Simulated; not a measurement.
Isoelectronic series with 57 electrons, all held in the configuration [Kr] 4d10 4f11, which need not be the ground one along the series. Method: Dirac Kohn-Sham, PBE, spin-unpolarised, spherical densities, finite nucleus; open shells are shared between the two j in proportion to 2j + 1; Fermi nuclear charge, rms radius of each element as measured or else 0.836 A^(1/3) + 0.57 fm; computed with a radial shooting solver on a logarithmic mesh with Libxc functionals. Total energies (hartree) and orbital eigenvalues (eV):

ion,E (hartree),4f7/2,4f5/2,4d5/2
Au22+,-18844.4335,-636.5186,-641.1401,-878.5007
Po27+,-21909.0886,-915.0261,-922.1757,-1193.046
Ac32+,-25269.5285,-1237.342,-1247.860,-1551.962
Pu37+,-28947.4918,-1602.810,-1617.700,-1954.866
Es42+,-32973.2513,-2011.000,-2031.436,-2401.581
Rf47+,-37380.1776,-2461.616,-2488.962,-2892.056
Mt52+,-42215.8615,-2954.425,-2990.244,-3426.293
Fl57+,-47540.0988,-3489.242,-3535.306,-4004.329

Timing: 8 timed runs behind this took 0.15 to 0.16 s of wall time each (median 0.16 s), on one thread (processor not recorded).
